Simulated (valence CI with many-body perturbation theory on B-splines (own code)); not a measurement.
**Ra⁸¹⁺: key properties**

Method: relativistic CI+MBPT: five valence electrons over a frozen Dirac-Fock core [He], radial functions for each j: 9 s, 9 p, 8 d, 6 f, 3 g, 1 h, with the one-electron correlation potential Σ1 (screened to all orders), the two-electron term Σ2, the three-electron term Σ3, Breit, model QED; selected single and double excitations, second order for the rest, scaled by the run's own slope (own B-spline code, finite nucleus).

No measured spectrum was set against this ion. As an estimate, large intervals hold to a few tenths of a per cent, small ones and those within an open d or f shell to about a per cent. Among the levels kept, up to 2700 cm⁻¹ of a level comes from second order outside the variational space, and about a tenth of that is noise between levels of different J, which matters for small intervals.

Levels are named by their leading jj configuration (3d3/2^4 stands for four electrons in 3d with j = 3/2), which in mixed levels can hold well under half, so a name can repeat and another be missing.

Rates and lifetimes use the calculated energies. Strong lines usually hold to 10 to 20 %, long lifetimes can be off by a factor of two.

(1) What is the ground level?

(2) What is the ionisation energy?

(3) Name the longest-lived excited levels whose lifetime is computed, and their main decay.

(4) Where does the other parity begin?

(5) How well does LS coupling describe the low levels?

(6) Among levels below 16777 eV, which E1 lines absorb most strongly from the ground level?

(7) What are the static dipole polarisabilities of the lowest levels?

Results:

(1) (2s^2 2p1/2^2 2p3/2) J=3/2, composition 49 % 2s2.2p3 2P° + 28 % 2s2.2p3 2D° + 23 % 2s2.2p3 4S°, g = 1.290.

(2) 24163 eV; NIST lists 24160 ± 160 eV (theoretical).

(3) (2s^2 2p1/2 2p3/2^2) J=5/2 at 3190 eV lives 20.0 ps, mostly by M1 to (2s^2 2p1/2^2 2p3/2) J=3/2; (2s^2 2p1/2 2p3/2^2) J=1/2 at 3262 eV lives 6.61 ps, mostly by M1 to (2s^2 2p1/2^2 2p3/2) J=3/2; (2s^2 2p1/2 2p3/2^2) J=3/2 at 3168 eV lives 3.55 ps, mostly by M1 to (2s^2 2p1/2^2 2p3/2) J=3/2.

(4) At (2s 2p1/2^2 2p3/2^2) J=5/2, 3630 eV.

(5) Among the lowest 20 levels the leading LS term, summed over configurations, holds 64 % on average. For single configurations the figures are 63 % in LS and 100 % in jj coupling. Terms mix most in the J = 3/2 level at 13493 eV, where the leading one holds 36 %.

(6) to (2s^2 2p1/2^2 3d5/2) J=5/2 at 0.08957 nm, f = 0.546; to (2s 2p1/2^2 2p3/2^2) J=3/2 at 0.3290 nm, f = 0.186; to (2s 2p1/2^2 2p3/2 3p1/2) J=5/2 at 0.07672 nm, f = 0.145.

(7) (2s^2 2p1/2^2 2p3/2) J=3/2 2.40e-05 (tensor 4.2e-06) bohr³, of which the core gives 9.20e-08.

Timing: a run of the calculation behind this took 49 s of wall time on one thread of Arm Neoverse N1. The host was shared with other jobs, which can slow a run.
